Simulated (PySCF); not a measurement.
Input for PySCF:
```python
from pyscf import gto, scf
from pyscf.hessian import thermo

mol = gto.Mole()
mol.atom = '''
    O     1.22235766   -0.14967270   -0.21635864
    B     0.00000000   -0.00000000    0.00000000
    O    -1.22235766    0.14967270    0.21635864
    H     1.82937882    0.29661637   -0.80462521
    H    -1.82937882   -0.29661637    0.80462521
'''
mol.basis = 'cc-pvdz'
mol.charge = 1
mol.verbose = 3
mol.nucprop = {4: {'mass': 2.0141018}}
mol.build()

mf = scf.RHF(mol)
mf.kernel()
hess = mf.Hessian().kernel()
freq = thermo.harmonic_analysis(mf.mol, hess)
print('frequencies / cm-1', freq['freq_wavenumber'].round(1))
th = thermo.thermo(mf, freq['freq_au'], 298.15, 101325)
print('ZPE / Eh', th['ZPE'][0])
```

What does this run give for the zero-point energy, HOMO-LUMO gap, Mulliken (on the basis functions themselves) charges in atom order, number of basis functions?


- zero-point energy = 17.6 kcal/mol (from the eight real modes only: the geometry as given is not a minimum, and its imaginary mode at 258i cm⁻¹ is left out)
- HOMO-LUMO gap = 19.87 eV
- Mulliken (on the basis functions themselves) charges in atom order = O1 -0.01, B2 0.46, O3 -0.01, H4 0.28, H5 0.28
- number of basis functions = 52
